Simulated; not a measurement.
Cost and result for the atomization energy of C2H12CuNSSi2 (`C[S+](C)[Cu-][N]([SiH3])[SiH3]`) (19 atoms, 18 bonds).

```xyz
19

C    -2.0761   -0.0380   -2.2223
S    -1.7525    1.1104   -0.8735
C    -0.7880    2.3618   -1.7370
Cu   -0.3595    0.0903    0.4333
N     0.8497   -0.8234    1.4830
Si    0.6314   -0.8370    3.1717
Si    2.1949   -1.4376    0.6419
H    -2.6847    0.4592   -2.9783
H    -2.6329   -0.8751   -1.8032
H    -1.1462   -0.4020   -2.6571
H    -0.4878    3.1022   -0.9967
H    -1.4134    2.8386   -2.4925
H     0.0989    1.9252   -2.1942
H     1.2438    0.3336    3.8770
H    -0.8196   -0.8118    3.5285
H     1.2306   -2.0590    3.7922
H     2.6504   -2.7561    1.1798
H     3.3975   -0.5442    0.6530
H     1.8636   -1.6371   -0.8055
```

The species carries charge 0 and has multiplicity 1. For Cu the d shell is correlated and the shells below it are frozen. Scalar relativity is left out up to krypton. The geometry is a stationary point of PBE0-D4/def2-TZVP. It is one conformer, not always the lowest. Program: an electronic-structure code. All runs use 2 threads of an AMD EPYC 7R13 on a shared host and a share of an NVIDIA H100 80 GB. Times are those of one run each, without the atoms' runs, and a repeat can differ threefold. Electronic energies, without spin–orbit coupling; frozen cores. CCSD(T)/CBS adds CCSD(T) − MP2 in def2-TZVPP to the MP2 limit, and its time is that of the two runs behind it. T1 = 0.019. With those shells the extrapolation isn't a true limit.

CCSD(T)/CBS is a level of theory with its own doubt, some kJ/mol a heavy atom from the limit and from the frozen cores, so smaller differences don't rank the functionals.

```json
{"level": "CCSD(T)/def2-SVP", "functions": "187", "wall time": "6 s"}
{"level": "LDA (SPW92)/def2-TZVPP", "functions": "451", "wall time": "7 s"}
{"level": "PBE0-D4/def2-TZVPP", "functions": "451", "wall time": "8.5 s"}
{"level": "revPBE-D4/def2-TZVPP", "functions": "451", "wall time": "9 s"}
{"level": "r2SCANh-D4/def2-TZVPP", "functions": "451", "wall time": "9.5 s"}
{"level": "CAM-B3LYP-D4/def2-TZVPP", "functions": "451", "wall time": "11 s"}
{"level": "MP2/def2-QZVPP", "functions": "841", "wall time": "12 s"}
{"level": "B2PLYP/def2-TZVPP", "functions": "451", "wall time": "12 s"}
{"level": "r2SCAN-D4/def2-TZVPP (with forces)", "functions": "451", "wall time": "12 s"}
{"level": "BHLYP-D4/def2-TZVPP", "functions": "451", "wall time": "13 s"}
{"level": "ωB97M-V/def2-TZVPP (with forces)", "functions": "451", "wall time": "14 s"}
{"level": "CCSD(T)/def2-TZVPP", "functions": "451", "wall time": "24 s"}
{"level": "CCSD(T)/CBS(def2)", "functions": "–", "wall time": "36 s"}
```

(1) What atomization energy does each give, and how far from CCSD(T)/CBS? (Estimate.)

Answers

(1) The calculation gave: 
| level | atomization (kJ/mol) | difference from CCSD(T)/CBS | per bond |
| --- | --- | --- | --- |
| CCSD(T)/def2-SVP | 5901.0 | -408.2 | -22.7 |
| LDA (SPW92)/def2-TZVPP | 7102.2 | 793.0 | 44.1 |
| PBE0-D4/def2-TZVPP | 6256.9 | -52.3 | -2.9 |
| revPBE-D4/def2-TZVPP | 6218.0 | -91.2 | -5.1 |
| r2SCANh-D4/def2-TZVPP | 6279.4 | -29.8 | -1.7 |
| CAM-B3LYP-D4/def2-TZVPP | 6315.4 | 6.2 | 0.3 |
| MP2/def2-QZVPP | 6286.7 | -22.5 | -1.2 |
| B2PLYP/def2-TZVPP | 6212.7 | -96.5 | -5.4 |
| r2SCAN-D4/def2-TZVPP (with forces) | 6316.0 | 6.8 | 0.4 |
| BHLYP-D4/def2-TZVPP | 6151.8 | -157.4 | -8.7 |
| ωB97M-V/def2-TZVPP (with forces) | 6315.4 | 6.2 | 0.3 |
| CCSD(T)/def2-TZVPP | 6132.4 | -176.8 | -9.8 |
| CCSD(T)/CBS(def2) | 6309.2 | 0.0 | 0.0 |

In def2-TZVPP, CCSD(T) changes the Hartree–Fock value by +1570.1 kJ/mol (the triples alone add +93.0 kJ/mol) and MP2 changes it by +1619.0 kJ/mol; breaking electron pairs costs correlation energy, which Hartree–Fock lacks. The D4 term adds +85.4 kJ/mol with B3LYP and +45.6 kJ/mol with PBE0; it sums over pairs of atoms, weighted by their polarisabilities, and B3LYP, whose exchange is more repulsive, gets the larger term. From r2SCAN to r2SCAN0 (25 % exact exchange), in def2-TZVPP and without D4, the atomization energy moves by −90.1 kJ/mol: exact exchange takes away binding that semilocal exchange gives to molecules.

B3LYP here is the variant with VWN-RPA as its local correlation; programs differ in this.
